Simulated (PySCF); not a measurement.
The vertical singlet excitations below were computed for one of the candidates. Level of theory: PySCF, TDDFT PBE0/def2-SVPD, vertical, gas phase, core orbitals frozen in the response. Geometries: GFN2-xTB, one conformer each.

| state | ν̃ (cm⁻¹) | f | main configurations (H = HOMO, L = LUMO) |
| --- | --- | --- | --- |
| S1 | 62830 | 0.092 | H→L (82%), H→L+1 (15%) |
| S2 | 64920 | 0.035 | H→L+1 (82%), H→L (16%) |
| S3 | 66230 | 0.0000 | H→L+2 (86%), H-2→L (9%) |
| S4 | 66560 | 0.056 | H-1→L (80%), H-1→L+1 (13%) |
| S5 | 68820 | 0.0000 | H-2→L (59%), H-2→L+1 (28%), H→L+2 (9%) |
| S6 | 69750 | 0.118 | H-3→L (71%), H-3→L+1 (13%), H-1→L+2 (12%) |
| S7 | 70120 | 0.0014 | H-1→L+1 (74%), H-1→L (16%) |
| S8 | 71160 | 0.021 | H-1→L+2 (57%), H→L+3 (26%), H-3→L (12%) |

**Question.** Which structure fits?
A. `C=CC(=O)Cl`
B. `Cl[Si](Cl)(C)C`
C. `O=C(Cl)/C=C/[SiH3]`
D. `O=C=CCl`

**Answer.** B. Its S1, at 7.79 eV, is the highest among the candidates; the nearest of the others has S1 at 4.34 eV. S1 is HOMO→LUMO (82%), HOMO→LUMO+1 (15%). Löwdin shares by element: HOMO chlorine 42%, carbon 34% (atoms not listed hold the other 24%); LUMO chlorine 32%, silicon 22%, carbon 10% or more (atoms not listed hold the other 36%). At the same level the other candidates give, for their lowest levels:
- `C=CC(=O)Cl`: 4.34 eV (f 0.000); 5.47 eV (f 0.001); 5.93 eV (f 0.077); 6.08 eV (f 0.298); 7.27 eV (f 0.000); T1 3.60 eV; HOMO -8.69, LUMO -2.49 eV
- `O=C=CCl`: 2.85 eV (f 0.000); 5.70 eV (f 0.003); 6.10 eV (f 0.002); 6.54 eV (f 0.001); 7.11 eV (f 0.000); T1 2.38 eV; HOMO -7.17, LUMO -2.33 eV
- `O=C(Cl)/C=C/[SiH3]`: 4.21 eV (f 0.000); 5.24 eV (f 0.002); 5.66 eV (f 0.501); 5.78 eV (f 0.047); 5.97 eV (f 0.001); T1 3.47 eV; HOMO -8.66, LUMO -2.67 eV
Triplets come from the Tamm–Dancoff approximation.

Run times: 4 timed runs behind this (TDDFT PBE0/def2-SVPD; inputs of 5 to 11 atoms) took 4.2 to 44 s of wall time each, on one thread of Intel Xeon Platinum 8488C (where recorded). Some hosts were shared with other jobs.
